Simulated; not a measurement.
C6H6F10GeO3, SMILES `FC(F)(F)C[O][Ge]([F])([O]CC(F)(F)F)[O]CC(F)(F)F` at its PBE0-D4/def2-TZVP geometry, where that method's forces vanish. Charge 0, multiplicity 1.

```csv
atom,x (Å),y (Å),z (Å)
F1,-0.163,2.390,0.854
C2,-1.307,2.721,0.236
F3,-1.242,4.013,-0.090
F4,-2.291,2.567,1.126
C5,-1.519,1.874,-1.001
O6,-1.573,0.515,-0.669
Ge7,-0.143,-0.487,-0.527
F8,-0.396,-1.908,-1.449
O9,1.202,0.364,-1.258
C10,2.180,-0.267,-2.039
C11,3.249,-0.903,-1.174
F12,3.873,-0.010,-0.406
F13,2.722,-1.832,-0.367
F14,4.164,-1.497,-1.946
O15,0.180,-0.903,1.135
C16,-0.773,-0.774,2.154
C17,-1.712,-1.963,2.181
F18,-2.627,-1.800,3.142
F19,-2.358,-2.087,1.013
F20,-1.073,-3.109,2.408
H21,-2.477,2.158,-1.442
H22,-0.717,2.114,-1.704
H23,1.770,-1.051,-2.683
H24,2.660,0.490,-2.661
H25,-1.386,0.127,2.059
H26,-0.243,-0.741,3.108
```

(1) For each bond, give half the difference of the two atoms' forces along it (eV/Å; positive pushes the atoms apart) under PBE-D4, r2SCAN-D4, B3LYP-D4, ωB97M-V in def2-TZVPP. (Estimate.)

Answers

(1) Computed: 
```json
{"bond": "C2–C5", "length (Å)": "1.515", "PBE-D4": "-0.26", "r2SCAN-D4": "-0.18", "B3LYP-D4": "-0.09", "ωB97M-V": "-0.08"}
{"bond": "C5–H22", "length (Å)": "1.094", "PBE-D4": "0.05", "r2SCAN-D4": "-0.08", "B3LYP-D4": "-0.13", "ωB97M-V": "-0.13"}
{"bond": "O6–Ge7", "length (Å)": "1.752", "PBE-D4": "0.19", "r2SCAN-D4": "-0.03", "B3LYP-D4": "0.04", "ωB97M-V": "-0.06"}
{"bond": "Ge7–O9", "length (Å)": "1.751", "PBE-D4": "0.19", "r2SCAN-D4": "-0.03", "B3LYP-D4": "0.04", "ωB97M-V": "-0.06"}
{"bond": "Ge7–O15", "length (Å)": "1.743", "PBE-D4": "0.20", "r2SCAN-D4": "-0.02", "B3LYP-D4": "0.01", "ωB97M-V": "-0.08"}
{"bond": "C10–C11", "length (Å)": "1.515", "PBE-D4": "-0.25", "r2SCAN-D4": "-0.17", "B3LYP-D4": "-0.09", "ωB97M-V": "-0.08"}
{"bond": "C10–H23", "length (Å)": "1.094", "PBE-D4": "0.05", "r2SCAN-D4": "-0.08", "B3LYP-D4": "-0.13", "ωB97M-V": "-0.13"}
{"bond": "C11–F12", "length (Å)": "1.332", "PBE-D4": "0.59", "r2SCAN-D4": "0.25", "B3LYP-D4": "0.27", "ωB97M-V": "0.16"}
{"bond": "C11–F13", "length (Å)": "1.339", "PBE-D4": "0.59", "r2SCAN-D4": "0.28", "B3LYP-D4": "0.27", "ωB97M-V": "0.18"}
{"bond": "C11–F14", "length (Å)": "1.336", "PBE-D4": "0.57", "r2SCAN-D4": "0.26", "B3LYP-D4": "0.27", "ωB97M-V": "0.16"}
{"bond": "O15–C16", "length (Å)": "1.402", "PBE-D4": "0.21", "r2SCAN-D4": "0.28", "B3LYP-D4": "0.25", "ωB97M-V": "0.25"}
{"bond": "C16–C17", "length (Å)": "1.515", "PBE-D4": "-0.26", "r2SCAN-D4": "-0.17", "B3LYP-D4": "-0.09", "ωB97M-V": "-0.08"}
{"bond": "C16–H25", "length (Å)": "1.094", "PBE-D4": "0.05", "r2SCAN-D4": "-0.07", "B3LYP-D4": "-0.14", "ωB97M-V": "-0.12"}
{"bond": "C17–F18", "length (Å)": "1.336", "PBE-D4": "0.57", "r2SCAN-D4": "0.25", "B3LYP-D4": "0.27", "ωB97M-V": "0.16"}
```

B3LYP here is the variant with VWN-RPA as its local correlation; programs differ in this.

Wall times of runs on this molecule (26 atoms): PBE0-D4/def2-TZVPP single point, 7 s; r2SCAN-D4/def2-TZVPP single point, 11 s; B97M-V/def2-TZVPP single point, 12 s; PBE-D4/def2-TZVPP single point, 16 s; wB97M-V/def2-TZVPP single point, 20 s; PBE0-D4/def2-TZVP relaxation, 93 s. They ran on one NVIDIA H100 GPU, with 11 threads of AMD EPYC 7R13. The hosts were shared, so the times are rough. The program was a development build.
